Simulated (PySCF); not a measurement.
Run record: geometry optimisation, `[BH3-][NH2+]C1CC1`.

Method: PBE0-D3(BJ)/def2-SVP geometry optimisation, gas phase (PySCF 2.14.0). Start geometry: GFN2-xTB. The input is one job of a driver script: a line of settings, then coordinates in Å.

Command:
```bash
OMP_NUM_THREADS=1 python probes_run.py task.json out
```

Input:
```
{"job": {"xc": "PBE0", "basis": "def2-SVP", "d3": "d3bj", "grid": 1, "shake": 0.01, "kind": "geom"}, "charge": 0, "multiplicity": 1}
B     -2.039420    -0.353090     0.230460
N     -0.742530     0.575020    -0.181250
C      0.427810    -0.194570    -0.480590
C      1.436450    -0.494860     0.631200
C      1.794620     0.456390    -0.462190
H     -2.921660     0.475670     0.445090
H     -2.283380    -1.009160    -0.723650
H     -1.732450    -0.949950     1.182100
H     -1.017810     1.140820    -0.963660
H     -0.572300     1.200950     0.614780
H      0.239630    -0.963530    -1.197800
H      1.871980    -1.469590     0.667400
H      1.156620    -0.088350     1.604160
H      2.517870     0.153890    -1.167830
H      1.849230     1.502990    -0.205480
```

What does the run print?

```
step   0  E = -199.51459489  max force = 0.038586
step   1  E = -199.52073688  max force = 0.007438
step   2  E = -199.52117690  max force = 0.004139
step   3  E = -199.52127580  max force = 0.002721
step   4  E = -199.52132781  max force = 0.000552
step   5  E = -199.52134210  max force = 0.000342
optimisation converged
```

Energies in Eh; «max force» is the largest Cartesian gradient component in Eh/bohr.

How much energy does the optimisation release, in kcal/mol?

E(step 0) − E(last step) = 0.006747 Eh, which is 4.2 kcal/mol.

Give the first gradient maximum in eV/Å.

With 1 Eh/bohr = 51.422 eV/Å, 1.984 eV/Å.

Summary of the converged run: final energy -199.52134 Eh after 5 steps; dipole 5.66 D.

Where do the atoms end?

0.068 Å rms from the input after alignment:
```
atom  x, y, z in Å
B1    -2.0677   -0.1745    0.1054
N2    -0.6907    0.6326   -0.2289
C3     0.4752   -0.2017   -0.4690
C4     1.2860   -0.6486    0.6933
C5     1.8551    0.3471   -0.2822
H6    -2.9167    0.6978    0.2537
H7    -2.2757   -0.8849   -0.8720
H8    -1.8474   -0.8115    1.1273
H9    -0.8630    1.2194   -1.0480
H10   -0.5071    1.2779    0.5416
H11    0.2850   -0.9130   -1.2764
H12    1.6616   -1.6742    0.6912
H13    0.9864   -0.2884    1.6818
H14    2.6360    0.0246   -0.9755
H15    1.9561    1.3854    0.0498
```

How long does this job take on one thread of an Intel Xeon Platinum 8488C, on a shared host? And the peak memory of the process?

About 39 s, with 0.51 GiB resident at the peak, the Python interpreter and its libraries included.
Labels such as C1 count atoms from 1, the log's own numbers from 0.
